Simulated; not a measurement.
`C[Se][GeH3]` + `OC(F)(F)F` → `FC(F)(F)[O][GeH3]` + `C[SeH]` at 298.15 K and 1 bar (ligand exchange at a Ge–Se bond).

Program: an electronic-structure code. Geometries: PBE0-D4/def2-TZVP. ΔE: electronic, gas phase. CBS: MP2 limit from def2 TZ/QZ plus the TZ coupled-cluster correction, frozen cores. For Ge, Se outer-core shells are correlated without core-valence functions, which leaves a few kJ/mol of doubt a bond. Scalar relativity is left out up to krypton. One conformer a species, not always the lowest.

```csv
species,CCSD(T)/CBS energy (Eh),H − E (kJ/mol),S (J/(mol·K))
`C[Se][GeH3]`,-4518.49012,179.4,340.6
`OC(F)(F)F`,-413.21409,90.7,289.8
`FC(F)(F)[O][GeH3]`,-2490.53861,132.7,361.2
`C[SeH]`,-2441.15625,129.5,267.5
```

H − E and S are ideal-gas, rigid-rotor, harmonic terms from PBE0-D4/def2-TZVP, for one conformer and one mirror image of each species. 1 Eh = 2625.50 kJ/mol, R = 8.31446 J/(mol·K).

Question: By hand: ΔE, ΔH, ΔS and ΔG.

Answer: ΔE = (-2490.53861) + (-2441.15625) − (-4518.49012) − (-413.21409) = 0.00935 Eh = 24.5 kJ/mol. Δ(H − E) = 132.7 + 129.5 − 179.4 − 90.7 = -7.9, so ΔH = 16.6 kJ/mol. ΔS = 361.2 + 267.5 − 340.6 − 289.8 = -1.7 J/(mol·K). ΔG = 16.6 − 298.15 × (-1.7)/1000 = 17.1 kJ/mol.

Question: By hand: the equilibrium constant, and the temperature at which ΔG would vanish if ΔH and ΔS stayed fixed.

Answer: log₁₀ K = −ΔG/(RT ln 10) = -3.0. ΔH and −TΔS have one sign here, so there is no such temperature. One of them is within its doubt of zero, so this could turn.

The number of gas molecules stays the same, so ΔS is small and ΔH decides. A doubt of 5 kJ/mol in ΔE shifts log₁₀ K by 0.9 here. Other conformers and mirror images would add mixing entropy, several J/(mol·K) or more a flexible species. Modes under 60 cm⁻¹, often nearly free rotors, make the harmonic entropy too high. These are equilibria of isolated gas molecules and say nothing of rates. Largest T1 diagnostic: 0.012 (customary marks: 0.02 for closed shells, 0.045 for open ones).

Wall times of runs on species here (6 to 9 atoms): PBE0-D4/def2-TZVP relaxation (4 runs), 9.5 to 54 s each; PBE0-D4/def2-TZVP vibrational analysis (4 runs), 43 s to 3.1 min each. They ran on 2 to 4 threads of Arm Neoverse V1 (where recorded). Some hosts were shared with other jobs. The program was a development build.
